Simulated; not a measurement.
All-electron atom: H in 1s1. Calculated with a radial shooting solver on a logarithmic mesh with Libxc functionals: Dirac Kohn-Sham, BLYP, spin-unpolarised, spherical densities, finite nucleus; Gaussian nuclear charge, rms radius 0.8783 fm.

Radial electron density D(r) = 4 pi r^2 rho(r):

```
   r/bohr * D(r) (the largest magnitude, 0.494, reaches the edge; | marks zero)
  0.05023 |*
  0.05441 |*
  0.05848 |*
  0.06335 |*
  0.06862 | *
  0.07375 | *
  0.07989 | *
  0.08654 |  *
    0.093 |  *
   0.1007 |  *
   0.1091 |   *
   0.1173 |    *
   0.1271 |    *
   0.1376 |     *
   0.1479 |      *
   0.1602 |       *
   0.1736 |        *
   0.1865 |         *
   0.2021 |          *
   0.2189 |            *
   0.2352 |             *
   0.2548 |               *
   0.2761 |                 *
   0.2967 |                   *
   0.3214 |                     *
   0.3482 |                        *
   0.3741 |                          *
   0.4053 |                             *
   0.4391 |                                *
   0.4718 |                                  *
   0.5111 |                                     *
   0.5537 |                                        *
    0.595 |                                           *
   0.6446 |                                              *
   0.6983 |                                                *
   0.7504 |                                                  *
   0.8129 |                                                    *
   0.8806 |                                                     *
   0.9464 |                                                      *
    1.025 |                                                      *
    1.111 |                                                      *
    1.193 |                                                     *
    1.293 |                                                   *
    1.401 |                                                 *
    1.505 |                                              *
     1.63 |                                           *
    1.766 |                                       *
    1.898 |                                   *
    2.056 |                               *
    2.228 |                          *
    2.394 |                      *
    2.593 |                  *
    2.809 |              *
    3.019 |           *
     3.27 |        *
    3.543 |      *
    3.807 |    *
    4.124 |  *
    4.468 | *
    4.801 |*
    5.201 |*
    5.634 |*
    6.055 *
    6.559 *
```

D(r) has 1 maximum, at r = 1.02 bohr.

Run time: the calculation behind this took 0.03 s of wall time on one thread of Arm Neoverse V2. The host was shared, so the time is rough.
